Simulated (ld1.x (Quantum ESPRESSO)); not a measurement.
Pseudopotential generation for hafnium (Hf): TM, PBEsol, scalar-relativistic.

Input for ld1.x (Quantum ESPRESSO) 7.5:

```
&input
   title='Hf', zed=72., rel=1, dft='PBESOL', iswitch=3,
   config='[Xe] 4f14 5d2 6s1.75 6p0.25',
   nld=3, rlderiv=2.75, eminld=-7.0, emaxld=5.0, deld=0.02
 /
 &inputp
   pseudotype=2, tm=.true., lloc=2,
   nlcc=.true., rcore=1.20,
   file_pseudopw='Hf.UPF', file_wfcaegen='ae.wfc', file_wfcncgen='nc.wfc', file_beta='beta', file_chi='chi'
 /
3
5S  1  0   2.00   0.00  1.50  1.50  0.0
5P  2  1   6.00   0.00  1.80  1.80  0.0
5D  3  2   2.00   0.00  2.55  2.55  0.0
 &test
   configts(1)='5s2 5p6 5d2 6s1.75 6p0.25'
 /
```

Command:

```bash
ld1.x < Hf.in > Hf.out
```

The program printed (shortened: banner, matrices, multipoles, cross overlaps and the repeated all-electron block are left out):

```
[... start of the log left out ...]
     Warning: convergence not achieved
     Computing logarithmic derivative in   2.76517
     Computing the partial wave expansion
     R is outside the sphere for l=    0 j= 0.00
     R is outside the sphere for l=    1 j= 0.00
       no projector for channel:   2

     ---------------------- Testing the pseudopotential ----------------------

     Hf
     scalar relativistic calculation

     atomic number is 72.00   valence charge is 12.00
     dft =PBESOL   lsd =0 sic =0 latt =0  beta=0.20 tr2=1.0E-14
     mesh =1271 r(mesh) =  99.31870 xmin = -7.00 dx = 0.01250

     n l     nl             e AE (Ry)        e PS (Ry)    De AE-PS (Ry)
     1 0     5S   1( 2.00)       -4.95558       -3.33388       -1.62171  !
     2 1     5P   1( 6.00)       -2.64386       -1.06568       -1.57819  !
     3 2     5D   1( 2.00)       -0.22245       -0.00000       -0.22245  !
     2 0     6S   1( 1.75)       -0.39478       -0.00000       -0.39478  !
     3 1     6P   1( 0.25)       -0.11458       -0.00000       -0.11458  !

     eps = 1.0E-03  iter =201

     Etot =  -30147.257986 Ry,  -15073.628993 Ha, -410174.340651 eV
     Etotps =   -97.626053 Ry,     -48.813026 Ha,   -1328.270112 eV

     Ekin =      26.793310 Ry,      13.396655 Ha,     364.541555 eV
     Encl =    -179.165166 Ry,     -89.582583 Ha,   -2437.666264 eV
     Ehrt =      79.216161 Ry,      39.608080 Ha,    1077.790773 eV
     Ecxc =     -23.192618 Ry,     -11.596309 Ha,    -315.551646 eV
     (Ecc =      -7.627919 Ry,      -3.813959 Ha,    -103.783119 eV)
     Epseu=      -1.277739 Ry,      -0.638870 Ha,     -17.384531 eV

     ---------------------- End of pseudopotential test ----------------------
```

The run took about 2.2 s on one core of a shared server CPU.
